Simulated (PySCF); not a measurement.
Al2(mu-OH)2(OH)4 (Al2H6O6), SMILES [OH][Al]([OH])[OH].[OH][Al]([OH])[OH] (of the two monomers; the molecule is their bridged dimer), neutral, multiplicity 1.

Coordinates come from a B3LYP-D3(BJ)/def2-SVP optimisation. A frequency run showed that this geometry is not a minimum. The isomer is the one that the SMILES or the coordinates give; other isomers of the formula were not compared. The values are those of a single conformer.

Level of theory: TDA-PBE0/def2-SVPD run with PySCF.

Vertical excitations. The molecule is in vacuum. State labels are in the subgroup Cs.

```json
[
 {"state": "S1", "symmetry": "A\"", "energy (eV)": "6.59", "λ (nm)": "188", "f": "0.001", "main pairs": "HOMO→LUMO 93 %"},
 {"state": "S2", "symmetry": "A\"", "energy (eV)": "6.75", "λ (nm)": "184", "f": "0.000", "main pairs": "HOMO−1→LUMO 92 %"},
 {"state": "S3", "symmetry": "A\"", "energy (eV)": "6.96", "λ (nm)": "178", "f": "0.003", "main pairs": "HOMO−2→LUMO 93 %"},
 {"state": "S4", "symmetry": "A'", "energy (eV)": "7.17", "λ (nm)": "173", "f": "0.020", "main pairs": "HOMO−3→LUMO 94 %"},
 {"state": "S5", "symmetry": "A\"", "energy (eV)": "7.28", "λ (nm)": "170", "f": "0.174", "main pairs": "HOMO−4→LUMO 91 %"},
 {"state": "S6", "symmetry": "A'", "energy (eV)": "7.38", "λ (nm)": "168", "f": "0.099", "main pairs": "HOMO−5→LUMO 87 %"},
 {"state": "T1", "symmetry": "A\"", "energy (eV)": "6.42", "λ (nm)": "193", "f": "0", "main pairs": "HOMO→LUMO 86 %"},
 {"state": "T2", "symmetry": "A\"", "energy (eV)": "6.56", "λ (nm)": "189", "f": "0", "main pairs": "HOMO−1→LUMO 83 %"}
]
```
Triplets are in the Tamm–Dancoff approximation.
